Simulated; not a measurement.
# Ligand exchange: CH3K + C5H7F → KF + C6H10

Gas-phase species: CH3K `[CH3][K]`, singlet; C5H7F `FC1C=CCC1`, singlet; KF, singlet; C6H10 (3-methylcyclopentene) `CC1C=CCC1`, singlet. The partners trade CH3 for F: K–CH3 and C–F bonds give way to K–F and C–CH3.

Shapes, held fixed at every level: PBE0-D4/def2-TZVP. Flexible molecules stand in one conformer, not always the lowest. Programs: an electronic-structure code. The zero-point and thermal change to 298 K, harmonic and unscaled (PBE0-D4/def2-TZVP), is +10.6 kJ/mol.

Task: Estimate ΔH(298 K) of this reaction.

Result: The highest level, CCSD(T)/def2-TZVPP, gives ΔH(298 K) = -239.5 kJ/mol; the levels span -249.0 to -239.2. The column of differences is taken from that level and isn't an error. No measured value is set beside it here. Outer-core shells of K are correlated, in sets that cover them unevenly. Sets without diffuse functions underbind ionic bonds of s-block metals.

```csv
level,kind,ΔH(298 K) (kJ/mol),less CCSD(T)/def2-TZVPP
HF/def2-TZVPP,Hartree–Fock,-241.1,-1.6
B3LYP-D4/def2-TZVPP,global hybrid,-239.2,+0.3
wB97M-V/def2-TZVPP,range-separated hybrid,-239.3,+0.2
wB97X-V/def2-TZVPP,range-separated hybrid,-249.0,-9.5
B2PLYP/def2-TZVPP,double hybrid,-240.6,-1.1
CCSD/def2-SVP,coupled cluster or CI,-243.9,-4.4
CCSD/def2-TZVPP,coupled cluster or CI,-242.2,-2.7
CCSD(T)/def2-TZVPP,coupled cluster or CI,-239.5,0.0
```

Time and hardware: 28 timed runs behind this (inputs of 2 to 16 atoms) took 0.25 s to 11 min of wall time each (median 4.9 s), on 2 to 4 threads of AMD EPYC 7571 or AMD EPYC 7R13 (where recorded), plus one NVIDIA H100 GPU for 7 of the runs. Some hosts and some GPUs were shared, and the program was a development build.
